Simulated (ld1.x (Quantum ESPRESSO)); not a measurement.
europium: RRKJ pseudisation with PBEsol, scalar-relativistic reference atom.

ld1.x (Quantum ESPRESSO) 7.5 was run on this input:

```
&input
   title='Eu', zed=63., rel=1, dft='PBESOL', iswitch=3,
   config='[Xe] 4f7 5d0 6s2 6p0',
   nld=4, rlderiv=4.55, eminld=-2.0, emaxld=5.0, deld=0.02
 /
 &inputp
   pseudotype=2, tm=.false., rho0=0.02, lloc=3,
   nlcc=.false.,
   file_pseudopw='Eu.UPF', file_wfcaegen='ae.wfc', file_wfcncgen='nc.wfc', file_beta='beta', file_chi='chi'
 /
4
6S  1  0   2.00   0.00  2.90  2.90  0.0
6P  2  1   0.00   0.00  4.20  4.20  0.0
5D  3  2   0.00   0.00  2.60  2.60  0.0
4F  4  3   7.00   0.00  1.50  1.50  0.0
 &test
   configts(1)='4f7 5d0 6s2 6p0'
 /
```

Command:

```bash
ld1.x < Eu.in > Eu.out
```

Output (shortened: banner, matrices, multipoles, cross overlaps and the repeated all-electron block are left out):

```
[... start of the log left out ...]

     normalization and overlap integrals

     s(1S/1S) =  1.000000  <r> =   0.0223  <r2> =    0.0007  r(max) =   0.0142
     s(2S/2S) =  1.000000  <r> =   0.0951  <r2> =    0.0107  r(max) =   0.0806
     s(2P/2P) =  1.000000  <r> =   0.0839  <r2> =    0.0086  r(max) =   0.0652
     s(3S/3S) =  1.000000  <r> =   0.2497  <r2> =    0.0712  r(max) =   0.2304
     s(3P/3P) =  1.000000  <r> =   0.2481  <r2> =    0.0713  r(max) =   0.2247
     s(4S/4S) =  1.000000  <r> =   0.5662  <r2> =    0.3618  r(max) =   0.5256
     s(4P/4P) =  1.000000  <r> =   0.5996  <r2> =    0.4089  r(max) =   0.5526
     s(3D/3D) =  1.000000  <r> =   0.2260  <r2> =    0.0600  r(max) =   0.1839
     s(5S/5S) =  1.000000  <r> =   1.3804  <r2> =    2.1459  r(max) =   1.2298
     s(5P/5P) =  1.000000  <r> =   1.6302  <r2> =    3.0283  r(max) =   1.4111
     s(4D/4D) =  1.000000  <r> =   0.6543  <r2> =    0.4971  r(max) =   0.5737
     s(4F/4F) =  1.000001  <r> =   0.9775  <r2> =    1.3478  r(max) =   0.5956
     s(5D/5D) =  1.000000  <r> =   3.3501  <r2> =   14.2201  r(max) =   2.1584
     s(6S/6S) =  1.000000  <r> =   4.2464  <r2> =   20.4952  r(max) =   3.6034
     s(6P/6P) =  1.000000  <r> =   5.9634  <r2> =   41.0214  r(max) =   4.8640

     ------------------------ End of All-electron run ------------------------

     --------------------- Generating NC pseudopotential ---------------------

      Generating local pot.: lloc=3, matching radius rcloc =   1.5000
     Message from routine compute phi:
     negative determinant

      ld=   0.356226 f2ae  0.314070 faenor  0.164591
           0        1262        1261   100.16965250934959

 %%%%%%%%%%%%%%%%%%%%%%%%%%%%%%%%%%%%%%%%%%%%%%%%%%%%%%%%%%%%%%%%%%%%%%%%%%%%%%
     Error in routine compute_chi (1):
     n is too large
 %%%%%%%%%%%%%%%%%%%%%%%%%%%%%%%%%%%%%%%%%%%%%%%%%%%%%%%%%%%%%%%%%%%%%%%%%%%%%%

     stopping ...
```

The run stopped because the Bessel-function wave could not be built (negative determinant in compute_phi), and the routine for χ then failed on it.

The run took about 0.23 s on one core of a shared server CPU.
